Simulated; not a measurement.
B(H)3(PH3) (BH6P), SMILES B.P (of its parts, which are bonded in the computed structure), neutral, multiplicity 1.

The structure is a stationary point at B3LYP-D3(BJ)/def2-TZVP. The isomer is the one that the SMILES or the coordinates give; other isomers of the formula were not compared.

Two levels are set side by side: PBE/def2-TZVPD and CAM-B3LYP/def2-TZVPD. Energy differences of separate SCF runs at the same geometry; the states with an electron removed or added have multiplicity 2 and 2. Differences are taken from unrounded values.

```tsv
quantity	CAM-B3LYP
vertical ionisation energy (eV)	11.12
vertical singlet–triplet gap (eV)	7.41
```

### Question
What does PBE give, and how far is it from CAM-B3LYP? (An estimate is asked for; the answer gives what the named calculation found.)

### Answer

```tsv
quantity	PBE	PBE minus CAM-B3LYP
vertical ionisation energy (eV)	10.79	-0.33
vertical singlet–triplet gap (eV)	7.03	-0.38
```
